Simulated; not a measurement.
Values are calculated unless marked as measured or tabulated.
Species: Db94+. Configuration: [Ne] 3s1.

Code: a radial shooting solver on a logarithmic mesh with Libxc functionals. Model: scalar-relativistic Kohn-Sham, PBE, spin-polarised, spherical densities, finite nucleus; open shells are filled with parallel spins first (spin-orbit coupling, left out, can overturn this in heavy ions); Fermi nuclear charge, rms radius 5.96 fm (estimated from 0.836 A^(1/3) + 0.57 fm).

Energy parts (eV):
part                       energy
total                  -691948.33
kinetic                 947681.58
electron-nucleus      -1671189.35
Hartree                  37851.55
exchange-correlation     -6292.10

Orbitals (lengths in bohr, moments of r in powers of bohr):
[
 {"orbital": "1s up", "occ.": "1", "eigenvalue (eV)": "-172224.3", "<r^4>": "9.275e-08"},
 {"orbital": "1s down", "occ.": "1", "eigenvalue (eV)": "-172215.7", "<r^4>": "9.276e-08"},
 {"orbital": "2s up", "occ.": "1", "eigenvalue (eV)": "-41968.03", "<r^4>": "0.00001122"},
 {"orbital": "2s down", "occ.": "1", "eigenvalue (eV)": "-41959.28", "<r^4>": "0.00001121"},
 {"orbital": "2p up", "occ.": "3", "eigenvalue (eV)": "-35079.99", "<r^4>": "0.00001173"},
 {"orbital": "2p down", "occ.": "3", "eigenvalue (eV)": "-35071.56", "<r^4>": "0.00001171"},
 {"orbital": "3s up", "occ.": "1", "eigenvalue (eV)": "-17084.08", "<r^4>": "0.0003113"},
 {"orbital": "3s down", "occ.": "0", "eigenvalue (eV)": "-17048.27", "<r^4>": "0.0003107"},
 {"orbital": "3p up", "occ.": "0", "eigenvalue (eV)": "-15108.56", "<r^4>": "0.0003801"},
 {"orbital": "3p down", "occ.": "0", "eigenvalue (eV)": "-15072.35", "<r^4>": "0.0003793"},
 {"orbital": "3d up", "occ.": "0", "eigenvalue (eV)": "-14050.44", "<r^4>": "0.0002612"},
 {"orbital": "3d down", "occ.": "0", "eigenvalue (eV)": "-14019.55", "<r^4>": "0.0002601"},
 {"orbital": "4s up", "occ.": "0", "eigenvalue (eV)": "-9102.528", "<r^4>": "0.003476"}
]

The highest occupied level is 3s up at -17084.1 eV. The electron density at the nucleus is 2.089e+07 e/bohr^3 (large components only). Spin moment in Bohr magnetons: 1.

Run on one thread of a shared host, so times are rough (Arm Neoverse N1): 0.15 s of CPU time, 0.15 s wall, 13 iterations on 2189 mesh points.
